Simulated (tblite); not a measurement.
C4H10BSi (doublet state).
Numbering: `[BH2:1][CH2:2][SiH:3][CH2:4][CH:5]=[CH2:6]` (hydrogens: H7, H8 on B1; H9, H10 on C2; H11 on Si3; H12, H13 on C4; H14 on C5; H15, H16 on C6)
Bond orders are those of one Lewis drawing.

Computed with GFN2-xTB (tblite), gas phase: L-BFGS steps from a force-field or distance-geometry start until the largest atomic force falls under 0.01 eV/Å.

Step 185: E = -449.4015 eV
```
atom  x, y, z in Å  |  force x, y, z in eV/Å
B1     -2.7151   -0.0907    0.4974    0.024   0.020   0.019
C2     -1.8196   -1.3798    0.3667   -0.036   0.044  -0.002
Si3    -0.5759    0.0116    0.7104   -0.010   0.029  -0.015
C4      0.5578    0.6241   -0.7059    0.009   0.005  -0.002
C5      1.7995   -0.1945   -0.7166    0.023   0.010  -0.015
C6      2.9735    0.2244   -0.2768   -0.017  -0.016   0.038
H7     -3.2263    0.1597    1.5260   -0.010  -0.004   0.006
H8     -3.0670    0.4890   -0.4638   -0.004  -0.014  -0.002
H9     -1.8475   -2.1237    1.1536   -0.014  -0.028  -0.037
H10    -1.7139   -1.8450   -0.6072    0.052  -0.022   0.034
H11     0.1385    0.0137    1.9909    0.000  -0.005   0.005
H12     0.8143    1.6759   -0.5742   -0.027  -0.017   0.005
H13     0.0324    0.5228   -1.6566    0.003   0.000   0.018
H14     1.6886   -1.2035   -1.0902    0.007  -0.014  -0.024
H15     3.1026    1.2179    0.1178    0.005   0.054  -0.018
H16     3.8504   -0.3984   -0.2829   -0.005  -0.043  -0.010
```

Step 186: E = -449.4022 eV
```
atom  x, y, z in Å  |  force x, y, z in eV/Å
B1     -2.7153   -0.1010    0.4850    0.044  -0.004  -0.001
C2     -1.8042   -1.3828    0.3773   -0.038   0.056  -0.016
Si3    -0.5785    0.0267    0.7176   -0.010   0.010   0.007
C4      0.5565    0.6405   -0.6961    0.036   0.034  -0.040
C5      1.7897   -0.1921   -0.7268    0.016   0.020   0.011
C6      2.9691    0.2071   -0.2810   -0.055  -0.032   0.021
H7     -3.2397    0.1566    1.5049   -0.010  -0.006   0.009
H8     -3.0640    0.4615   -0.4881    0.000  -0.014   0.011
H9     -1.8314   -2.1200    1.1709   -0.012  -0.015  -0.035
H10    -1.6831   -1.8583   -0.5907    0.046  -0.002   0.054
H11     0.1302    0.0460    2.0027   -0.013  -0.005  -0.014
H12     0.8286    1.6885   -0.5538   -0.049  -0.056   0.005
H13     0.0234    0.5580   -1.6455    0.021   0.002   0.037
H14     1.6656   -1.1936   -1.1173    0.017   0.009  -0.018
H15     3.1068    1.1927    0.1319    0.016   0.025  -0.029
H16     3.8386   -0.4262   -0.3023   -0.008  -0.020  -0.002
```

Step 187: E = -449.4030 eV
```
atom  x, y, z in Å  |  force x, y, z in eV/Å
B1     -2.7128   -0.1043    0.4806    0.039  -0.012  -0.022
C2     -1.7968   -1.3817    0.3811   -0.017   0.029  -0.022
Si3    -0.5788    0.0348    0.7224   -0.005   0.000   0.023
C4      0.5559    0.6466   -0.6924    0.024   0.040  -0.039
C5      1.7847   -0.1906   -0.7317    0.008   0.025   0.041
C6      2.9654    0.1999   -0.2813   -0.077  -0.052  -0.011
H7     -3.2448    0.1523    1.4955   -0.020   0.003   0.033
H8     -3.0593    0.4508   -0.4967   -0.005   0.003   0.000
H9     -1.8257   -2.1201    1.1728   -0.006  -0.010  -0.003
H10    -1.6645   -1.8602   -0.5836    0.037   0.006   0.029
H11     0.1277    0.0597    2.0087   -0.014  -0.005  -0.015
H12     0.8338    1.6922   -0.5483   -0.050  -0.034   0.011
H13     0.0169    0.5697   -1.6380    0.015   0.001   0.008
H14     1.6545   -1.1887   -1.1271    0.021  -0.016  -0.026
H15     3.1072    1.1833    0.1333    0.030   0.036  -0.010
H16     3.8290   -0.4404   -0.3066    0.020  -0.015   0.003
```

Step 188: E = -449.4037 eV
```
atom  x, y, z in Å  |  force x, y, z in eV/Å
B1     -2.7093   -0.1109    0.4703    0.014  -0.019  -0.017
C2     -1.7842   -1.3826    0.3877   -0.007  -0.009  -0.024
Si3    -0.5801    0.0457    0.7282   -0.004   0.000   0.014
C4      0.5543    0.6603   -0.6860    0.009   0.026  -0.030
C5      1.7753   -0.1878   -0.7374   -0.009   0.019   0.039
C6      2.9599    0.1862   -0.2842   -0.052  -0.048  -0.021
H7     -3.2532    0.1473    1.4794   -0.009   0.002   0.016
H8     -3.0550    0.4318   -0.5147    0.003   0.005   0.011
H9     -1.8135   -2.1172    1.1834   -0.008   0.009   0.005
H10    -1.6375   -1.8702   -0.5707    0.028   0.027   0.023
H11     0.1213    0.0814    2.0161   -0.008  -0.003  -0.004
H12     0.8407    1.7015   -0.5311   -0.042  -0.022   0.003
H13     0.0087    0.5970   -1.6287    0.026   0.003   0.002
H14     1.6353   -1.1810   -1.1422    0.017  -0.009  -0.017
H15     3.1137    1.1665    0.1346    0.029   0.015  -0.003
H16     3.8159   -0.4647   -0.3161    0.013   0.004   0.004
```

Problem. Estimate the geometry and energy of step 189. (The exact step hangs on the optimiser's Hessian estimate; all steps are aligned on step 188, rigid shifts and turns removed.)

Solution. E = -449.4042 eV, largest force 0.042 eV/Å
```
atom  x, y, z in Å  |  force x, y, z in eV/Å
B1     -2.7086   -0.1199    0.4624    0.001  -0.029  -0.001
C2     -1.7708   -1.3817    0.3880    0.012  -0.017  -0.002
Si3    -0.5835    0.0609    0.7319   -0.011  -0.011   0.017
C4      0.5536    0.6740   -0.6809   -0.004   0.005   0.005
C5      1.7648   -0.1870   -0.7364   -0.009   0.005   0.018
C6      2.9557    0.1716   -0.2887   -0.017  -0.013  -0.008
H7     -3.2599    0.1300    1.4696   -0.013   0.013   0.019
H8     -3.0584    0.4175   -0.5233    0.006   0.010  -0.002
H9     -1.7967   -2.1152    1.1849   -0.011   0.017   0.016
H10    -1.6106   -1.8724   -0.5659    0.029   0.029  -0.011
H11     0.1108    0.1105    2.0236   -0.010  -0.006  -0.009
H12     0.8488    1.7105   -0.5175   -0.026   0.008  -0.005
H13     0.0047    0.6217   -1.6215    0.025   0.001  -0.023
H14     1.6130   -1.1784   -1.1408    0.005  -0.019  -0.016
H15     3.1260    1.1520    0.1251    0.021  -0.003   0.001
H16     3.8035   -0.4908   -0.3218    0.001   0.010   0.000
```

The energy changes by -0.0005 eV. The first-order estimate −F·Δx gives -0.0009 eV and the mean of the old and new forces, exact on a quadratic surface, -0.0006 eV. The step makes an angle of 85° with the force vector and moves no atom by more than 0.032 Å.

What follows is the cost of the whole relaxation. On an AMD EPYC 9R45 with one thread, shared host with 96 logical CPUs at a one-minute load of 60, this took 0.84 s.
